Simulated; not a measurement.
`OBCl` + CH₃SH → `CSBO` + HCl at 600 K and 1 bar (ligand exchange at a B–Cl bond).

Program: an electronic-structure code. Geometries: PBE0-D4/def2-TZVP. ΔE: electronic, gas phase. CBS: MP2 limit from def2 TZ/QZ plus the TZ coupled-cluster correction, frozen cores. This one scheme is used for every species. One conformer a species, not always the lowest.

```
species  CCSD(T)/CBS energy (Eh)  H − E (kJ/mol)  S (J/(mol·K))
 `OBCl`               -561.03999           107.2          308.7
  CH₃SH               -438.22835           152.3          296.8
 `CSBO`               -538.87828           225.8          391.2
    HCl               -460.38127            35.4          207.2
```

H − E and S are ideal-gas, rigid-rotor, harmonic terms from PBE0-D4/def2-TZVP, for one conformer and one mirror image of each species. 1 Eh = 2625.50 kJ/mol, R = 8.31446 J/(mol·K).

By hand: ΔE, ΔH, ΔS and ΔG.

ΔE = (-538.87828) + (-460.38127) − (-561.03999) − (-438.22835) = 0.00879 Eh = 23.1 kJ/mol. Δ(H − E) = 225.8 + 35.4 − 107.2 − 152.3 = 1.7, so ΔH = 24.8 kJ/mol. ΔS = 391.2 + 207.2 − 308.7 − 296.8 = -7.1 J/(mol·K). ΔG = 24.8 − 600 × (-7.1)/1000 = 29.1 kJ/mol.

By hand: the equilibrium constant, and the temperature at which ΔG would vanish if ΔH and ΔS stayed fixed.

log₁₀ K = −ΔG/(RT ln 10) = -2.5. ΔH and −TΔS have one sign here, so there is no such temperature.

The number of gas molecules stays the same, so ΔS is small and ΔH decides. A doubt of 5 kJ/mol in ΔE shifts log₁₀ K by 0.4 here. Other conformers and mirror images would add mixing entropy, several J/(mol·K) or more a flexible species. Modes under 60 cm⁻¹, often nearly free rotors, make the harmonic entropy too high. These are equilibria of isolated gas molecules and say nothing of rates. Largest T1 diagnostic: 0.013 (customary marks: 0.02 for closed shells, 0.045 for open ones).

ΔS is within the doubt of such terms, so its sign, and with it that verdict, could turn.

Wall-clock times of runs on species here (2 to 9 atoms): PBE0-D4/def2-TZVP relaxation (4 runs), 0.65 to 72 s each; PBE0-D4/def2-TZVP vibrational analysis (4 runs), 1.5 s to 1.7 min each. They ran on 2 to 4 threads of Arm Neoverse V2 or Intel Xeon 6975P-C (where recorded). Some hosts were shared, so the times are rough. The program was a development build.
